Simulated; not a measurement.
`CCCCCCCCCCCCCCCC[Si](Cl)(Cl)Cl`, 53 atoms. Hardware: 2 threads of AMD EPYC 7R13 on a shared host and a share (18 GiB) of an NVIDIA H100 80GB HBM3.

Correlated methods freeze 36 core orbitals. Single mean-field runs in def2-SVP, def2-TZVP are fitted with def2-universal-jkfit.

Problem. How many basis functions does each of these runs have, and roughly what does it cost? HF/def2-TZVP, charge 0 singlet, energy, from earlier orbitals; PBE0-D4/def2-TZVP, charge 1 doublet at the geometry of the charge 0 singlet, energy; B3LYP-D4/6-31G, charge 0 singlet, energy; LC-ωPBE/def2-TZVP, charge 0 singlet, energy, from earlier orbitals; MP2/def2-SVP, charge 0 singlet, energy, from earlier orbitals; BLYP-D4/def2-TZVP, charge 0 singlet, energy, from earlier orbitals; HF/6-31G, charge 0 singlet, energy; PBE-D4/def2-SVP, charge 0 singlet, energy, from earlier orbitals; PBE-D4/def2-TZVP, charge 1 doublet at the geometry of the charge 0 singlet, energy, from earlier orbitals; PBE-D4/def2-TZVP, charge 0 triplet at the geometry of the charge 0 singlet, energy, from earlier orbitals; PBE0-D4/def2-SVP, charge 0 singlet, energy, from earlier orbitals; PBE-D4/def2-SVP, charge 0 singlet, relaxation, 4 steps.

Solution. Other jobs shared the machine, so times can vary by a factor of up to 3.

| run | functions | fitting or Cholesky vectors | wall time | peak host memory (GiB) |
| --- | --- | --- | --- | --- |
| HF/6-31G, charge 0 singlet, energy | 262 | 3648 | 2.9 s | 0.99 |
| B3LYP-D4/6-31G, charge 0 singlet, energy | 262 | 3648 | 3.7 s | 1.1 |
| HF/def2-TZVP, charge 0 singlet, energy, from earlier orbitals | 842 | 2306 | 4 s | 1 |
| PBE0-D4/def2-SVP, charge 0 singlet, energy, from earlier orbitals | 461 | 2306 | 4.1 s | 0.88 |
| PBE-D4/def2-SVP, charge 0 singlet, energy, from earlier orbitals | 461 | 2306 | 4.6 s | 0.88 |
| BLYP-D4/def2-TZVP, charge 0 singlet, energy, from earlier orbitals | 842 | 2306 | 5.5 s | 1.1 |
| MP2/def2-SVP, charge 0 singlet, energy, from earlier orbitals | 461 | 4709 | 6.5 s | 1.1 |
| LC-ωPBE/def2-TZVP, charge 0 singlet, energy, from earlier orbitals | 842 | 2306 | 6.5 s | 1.1 |
| PBE0-D4/def2-TZVP, charge 1 doublet at the geometry of the charge 0 singlet, energy | 842 | 2306 | 9.5 s | 1.6 |
| PBE-D4/def2-TZVP, charge 1 doublet at the geometry of the charge 0 singlet, energy, from earlier orbitals | 842 | 2306 | 12 s | 1.5 |
| PBE-D4/def2-TZVP, charge 0 triplet at the geometry of the charge 0 singlet, energy, from earlier orbitals | 842 | 2306 | 12 s | 1.5 |
| PBE-D4/def2-SVP, charge 0 singlet, relaxation, 4 steps | 461 | 2306 | 19 s | 0.92 |
